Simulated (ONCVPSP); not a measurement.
# What one change does to a pseudopotential (radium, ONCV)

```
Element                 : Ra
Generator               : ONCVPSP 4.0.1
Type                    : optimised norm-conserving Vanderbilt (ONCV)
Functional              : PBE
Relativity              : fully relativistic
Frozen core             : [Xe] 4f14 5d10
Valence charge          : 10
Reference configuration : 6s2 6p6 7s0.5 (charge +1.5)
Partial waves           : 6s+7s: rc 2.70 bohr, ncon 3, nbas 6, qcut 5.6 1/bohr, 2 projectors; 6p: rc 3.40 bohr, ncon 4, nbas 9, qcut 3.4 1/bohr, 2 projectors, debl 0.4 Ha; d scattering state at 0.35 Ha: rc 2.70 bohr, ncon 4, nbas 9, qcut 3.9 1/bohr, 3 projectors, debl 2 Ha
Local potential         : polynomial inside 1.75 bohr (lpopt 3, dvloc0 6 Ha)
Core correction         : Teter function, fcfact 2, rcfact 1.7
```

Open shells are filled in proportion to 2j + 1.

In the p channel the program set the typed energies aside and used -0.874, 0.050 Ha (j = l + 1/2; the other j can differ). In the d channel the program set the typed energies aside and used 0.050, 2.050, 4.050 Ha (j = l + 1/2; the other j can differ).

Change: local potential polynomial inside 1.90 bohr (lpopt 1, dvloc0 2 Ha).

Cutoffs: the cutoffs (Ha) at which the residual kinetic energy of the hardest occupied pseudo-wave falls to 1 and 0.1 mHa per electron; they do not see the model core or the augmentation charge, which bear on the density cutoff. Errors are all-electron minus pseudo energies relative to the spin-unpolarised reference configuration.

**Question.** What does the change do?

**Answer.** The potential gets neither clearly harder nor softer (8.3 Ha and 10 Ha → 8.3 Ha and 10 Ha); the lowest positive-energy flag moves from p1/2 at 26.7 eV to s at 115.8 eV; of the 4 tests that both files solve, the error grows in 1 and shrinks in 0 by more than 15 % and 0.3 meV (median size 4.1 → 4.4 meV); neither file shows a bound ghost.

| quantity | base | changed |
| --- | --- | --- |
| cutoff, loose | 8.3 Ha | 8.3 Ha |
| cutoff, tight | 10 Ha | 10 Ha |
| bound ghosts | none | none |
| GHOST(+) flags under 300 eV | p1/2 at 26.7 eV | s at 115.8 eV |
| error for 6s2 6p6 7s2, meV [ΔE -9.89 eV] | -16 | -16 |
| error for 6s2 6p6 7s1, meV [ΔE -4.45 eV] | -3.2 | -3.2 |
| error for 6s2 6p6 7s0, meV [ΔE 5.68 eV] | -4.8 | -4.8 |
| error for 6s2 6p6 7s1 7p1, meV [ΔE -7.59 eV] | -3.3 | -3.9 |
| s: phases at 2.75 bohr within 0.05 rad from the reference energy up to (Ha; the scan ends near 5) | 3.0 | 3.3 |
| p3/2: phases at 3.45 bohr within 0.05 rad from the reference energy up to (Ha; the scan ends near 5) | 2.2 | 1.8 |
| p1/2: phases at 3.45 bohr within 0.05 rad from the reference energy up to (Ha; the scan ends near 5) | 0.8 | 1.8 |
| d5/2: phases at 2.75 bohr within 0.05 rad from the reference energy up to (Ha; the scan ends near 5) | to the end of the scan | to the end of the scan |
| d3/2: phases at 2.75 bohr within 0.05 rad from the reference energy up to (Ha; the scan ends near 5) | to the end of the scan | to the end of the scan |
| rms error of d²Exc/dni dnj with the model core, mHa | 2.54 | 2.54 |

Run times: of two timed runs behind this, the shorter took 19 s of wall time and the longer 20 s, on one thread (processor not recorded).
